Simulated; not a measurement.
Reactions of `CBCOC`.

Calculated with an electronic-structure code (gas phase, PBE0-D4/def2-TZVP geometries, no zero-point term in ΔE). CBS: MP2 limit from def2 TZ/QZ plus the TZ coupled-cluster correction, frozen cores. This one scheme is used for every species. Double bonds are as drawn, so ΔE can hold a change between cis and trans. DFT in def2-TZVPP. B3LYP here is the variant with VWN-RPA as its local correlation; programs differ in this. Elements past krypton have def2 core potentials. For Br, Ge, I outer-core shells are correlated without core-valence functions, which leaves a few kJ/mol of doubt a bond. Scalar relativity is left out up to krypton. One conformer a species, not always the lowest.

```csv
reaction,B3LYP-D4 (kJ/mol),HF/CBS(def2) (kJ/mol),B2PLYP (kJ/mol),ωB97X-V (kJ/mol)
`CBCOC` + `C[O][GeH]([NH2])[Cl]` → `C[NH][GeH]([Cl])[O]C` + `BCOC`,91,87,94,91
`CBCOC` + NH₃ → `CBCN` + CH₃OH,13,7,11,11
`CBCOC` + PH₃ → `CBP` + `COC`,-19,-17,-20,-18
`CBCOC` → `CBOCC`,-193,-196,-198,-191
`CBCOC` + `Br/C=C/I` → `CB/C=C/Br` + `COCI`,-47,-40,-45,-38
`CBCOC` + `CCI` → `CBCC` + `COCI`,-7,6,-4,-2
`CBCOC` + `C=[C](Br)[AlH][CH3]` → `C=C(Br)BC` + `CO[CH2][AlH][CH3]`,15,28,18,17
`CBCOC` + `BCC(C)=O` → `BBCOC` + `CCC(C)=O`,65,66,67,64
`CBCOC` + `N=C=N` → `COCN=C=N` + `BC`,54,47,54,53
`CBCOC` + `C#COC` → `CBOC` + `C#CCOC`,-194,-202,-201,-192
```

(1) Give the CCSD(T)/CBS values in the same order. (Best estimate.)

Largest T1 diagnostic: 0.017, for `N=C=N`.

Answers

(1) The program gave: 93, 9, -21, -198, -43, -3, 16, 68, 55, -205 kJ/mol.

Wall-clock times of runs on species here (4 to 14 atoms): PBE0-D4/def2-TZVPP single point (28 runs), 0.46 to 6 s each on 2 to 4 threads, plus one NVIDIA H100 GPU for one of the runs; CCSD(T)/def2-TZVPP single point (28 runs), 1 s to 8.6 min each on 2 to 4 threads, plus one NVIDIA H100 GPU for 2 of the runs. They ran on various AMD EPYC, Arm Neoverse and Intel Xeon processors (where recorded). Some hosts and some GPUs were shared, and the program was a development build.
